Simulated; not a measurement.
Li+, configuration [He].

All-electron calculation, non-relativistic Kohn-Sham, LDA (Slater exchange, VWN5 correlation), spin-polarised, spherical densities, point nucleus. Program: a radial shooting solver on a logarithmic mesh with Libxc functionals.

Energy parts (Ry):
| part | energy |
|---|---|
| total | -14.28564 |
| kinetic | 14.11357 |
| electron-nucleus | -31.82561 |
| Hartree | 6.48756 |
| exchange-correlation | -3.06116 |

Orbitals (lengths in bohr, moments of r in powers of bohr; r(90%) holds 90 % of the orbital's charge):
| orbital | occ. | eigenvalue (Ry) | <r> | r(90%) |
|---|---|---|---|---|
| 1s | 2 | -4.38055 | 0.5847 | 1.06 |

The highest occupied level is 1s at -59.600 eV. Summed over all electrons, <r^2> = 0.9365 bohr^2, which gives a Langevin (diamagnetic) susceptibility term of -0.742 x 10^-6 cm^3/mol. Virial ratio -V/T = 2.01219.

Time and hardware: the run behind this took 0.03 s (wall time) on one thread (processor not recorded).
